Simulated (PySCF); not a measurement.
# Electron correlation in At (astatine, neutral)

[Xe] 4f14 5d10 6s2 6p5, 2P determinant. All numbers are calculated (PySCF 2.14, a scalar-relativistic core potential, in def2-TZVPPD with the def2 core potential (60 electrons)). Frozen: nothing; 25 electrons correlated.

```
  level  correlation energy (mhartree)
   CCSD                        -548.15
    (T)                         -11.07
CCSD(T)                        -559.22
```

Diagnostics: T1 = 0.0052, D1 = 0.0278, largest double amplitude 0.029.

Spin-orbit coupling, absent here, splits the open shell strongly.

Cost of the coupled-cluster step: roughly 40 core-seconds, for 25 correlated electrons.

The basis has no tight functions for the innermost shells, so their pair energies are far from complete.

This basis was not built for core-valence correlation, so the inner-shell part is incomplete.
